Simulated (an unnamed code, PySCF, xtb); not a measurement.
Isomers of H4B2Si. All species are isolated molecules in the gas phase. One relaxed conformer stands for each flexible species; it need not be the lowest. Strings in code marks are SMILES.

Quantity: electronic energy of isomers of H4B2Si relative to `B1B[SiH2]1`, in kcal/mol. The restricted reference of `B=B[SiH3]`, `[H]/B=[SiH]\B` and `BB=[SiH2]` is unstable towards unrestricted orbitals.

Level 1: frozen-core CCSD(T)/cc-pVQZ // B3LYP-D3(BJ)/def2-TZVP (unnamed code)
Level 2: PBE-D3(BJ)/def2-TZVP // B3LYP-D3(BJ)/def2-TZVP (PySCF)
Level 3: HF/cc-pVQZ // B3LYP-D3(BJ)/def2-TZVP (unnamed code)
Level 4: GFN2-xTB (xtb)

```csv
species,level 1,level 2,level 3,level 4
`[H]/B=[SiH]\B`,20.8,23.4,9.43,19.2
`BB=[SiH2]`,16.4,17.2,3.25,2.76
`B=B[SiH3]`,39.7,47.9,20.4,31.0
```
